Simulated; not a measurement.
The numbers below are computed, except where a source is named.
Kinetic energies: the exact non-interacting value of the Kohn-Sham orbitals and orbital-free approximations, as 100 (|E| - |E exact|)/|E exact|, negative where the magnitude is too small. Species: Sr [Kr] 5s2; Yb [Xe] 4f14 6s2; He [He]; H 1s1; At2+ [Hg] 6p3. Level of theory: non-relativistic Kohn-Sham, LDA (Slater exchange, Perdew-Wang correlation), spin-polarised, spherical densities, point nucleus (a radial shooting solver on a logarithmic mesh with Libxc functionals). Every spin shell is full or empty, so the densities are truly spherical. Functionals are evaluated on that one density, not self-consistently.

| functional | Sr | Yb | He | H | At2+ |
|---|---|---|---|---|---|
| exact (hartree) | 3126.99 | 13382.8 | 2.76739 | 0.466675 | 21254.0 |
| Thomas-Fermi | -5.77 | -4.89 | -11.27 | -9.01 | -4.51 |
| von Weizsacker | -54.54 | -62.95 | 0.00 | 0.00 | -65.34 |
| TF + vW | +39.70 | +32.16 | +88.73 | +90.99 | +30.15 |
| TF + vW/5 | +3.33 | +2.52 | +8.73 | +10.99 | +2.42 |
| LC94 | +0.05 | -0.06 | -0.47 | +1.66 | +0.03 |
| APBEK | +0.12 | -0.02 | -0.53 | +1.53 | +0.06 |
| Perdew 92 | -0.70 | -0.77 | -0.14 | +2.12 | -0.66 |
| Thakkar | -0.49 | -0.81 | -0.15 | +1.89 | -0.79 |
| Pearson | -1.03 | -0.95 | -4.93 | -2.89 | -0.81 |
| PG1 | +16.79 | +13.00 | +51.12 | +54.25 | +12.11 |
| DePristo-Kress | -0.08 | -0.26 | -0.37 | +2.12 | -0.19 |
| Ernzerhof | -0.39 | -0.55 | +3.08 | +5.80 | -0.46 |

Time and hardware: 5 timed runs behind this took 0.05 to 0.25 s of wall time each (median 0.18 s), on one thread (processor not recorded).
